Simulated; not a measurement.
Reactions of chlorotrimethylsilane (`C[Si](C)(C)Cl`).

Calculated with an electronic-structure code (gas phase, PBE0-D4/def2-TZVP geometries, no zero-point term in ΔE). CCSD(T)/CBS adds triple-zeta CCSD(T) − MP2 to the extrapolated MP2 energy (def2 sets, frozen cores). This one scheme is used for every species, atoms too. Functionals use def2-TZVPP. Open shells (•) are unrestricted, without spin–orbit coupling. Spin–orbit coupling would lower the free atoms: a little for C, Cl, Si. Each species was taken in one conformer, which may not be the lowest.

```
                                                   reaction  HF/CBS(def2) (kcal/mol)  ωB97X-V (kcal/mol)  PBE-D4 (kcal/mol)  B2PLYP (kcal/mol)  CCSD(T)/CBS(def2) (kcal/mol)
           chlorotrimethylsilane → `[CH3]`• + `C[Si](C)Cl`•                     69.2                98.2               93.0               92.5                          97.5
chlorotrimethylsilane + acetylene → `C#C[Si](C)(C)Cl` + CH₄                    -10.9                -9.7              -10.5              -11.1                         -10.1
       chlorotrimethylsilane + H₂O → trimethylsilanol + HCl                      1.8                 3.4                4.7                2.6                           4.0
         chlorotrimethylsilane + NH₃ → `C[Si](C)(C)N` + HCl                     15.4                15.5               16.1               15.3                          15.4
            chlorotrimethylsilane → 3 C• + Cl• + 9 H• + Si•                    968.6              1262.0             1270.4             1244.3                        1259.3
                   chlorotrimethylsilane → `CCl` + `C[Si]C`                     95.6               101.6               97.4               97.2                          99.7
        chlorotrimethylsilane + H₂O → `C[Si](C)(O)Cl` + CH₄                    -30.1               -26.4              -24.5              -27.7                         -25.3
  chlorotrimethylsilane + SiH₄ → `C[Si](C)([SiH3])Cl` + CH₄                      3.7                 1.1               -2.2                1.5                           1.1
         chlorotrimethylsilane + H–F → `C[Si](C)(C)F` + HCl                    -12.6                -9.4               -7.3              -10.3                          -8.2
                 chlorotrimethylsilane → ethane + `C[Si]Cl`                     54.9                62.2               58.1               56.9                          60.2
```

Largest T1 diagnostic: 0.013, for `C#C`.

Wall times of runs on species here (2 to 16 atoms): PBE-D4/def2-TZVPP single point (20 runs), 0.2 to 8 s each on 2 to 8 threads, plus one NVIDIA H100 GPU for 2 of the runs; wB97X-V/def2-TZVPP single point (20 runs), 0.4 to 19 s each on 2 to 8 threads, plus one NVIDIA H100 GPU for 2 of the runs; CCSD(T)/def2-TZVPP single point (20 runs), 0.25 s to 16 min each on 2 to 8 threads, plus one NVIDIA H100 GPU for 3 of the runs; PBE0-D4/def2-TZVP vibrational analysis (18 runs), 0.8 s to 4.7 min each on 2 to 8 threads, plus one NVIDIA H100 GPU for one of the runs. They ran on various AMD EPYC and Arm Neoverse processors (where recorded). Some hosts and some GPUs were shared with other jobs. The program was a development build.
